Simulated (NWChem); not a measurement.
|  | SMILES | formula | geometry optimised at |
|---|---|---|---|
| A | C1=C[SiH2]OC1 | C3H6OSi | PBE0/def2-SVP |
| B | O=C(O)[SiH](F)F | CH2F2O2Si | PBE0/def2-SVP |
| C | [SiH2](CF)C=O | C2H5FOSi | B3LYP/6-31G* (spherical d) |
| D | O1CO[Si]1(F)F | CH2F2O2Si | PBE0/def2-SVP |

### Question
Rank by dipole moment, lowest first, as NWChem gives it at PBE/def2-TZVP. Flexible species stand in one conformer each, which need not be the lowest.

### Answer
D (1.37 D), A (1.66 D), C (2.44 D), B (2.75 D)
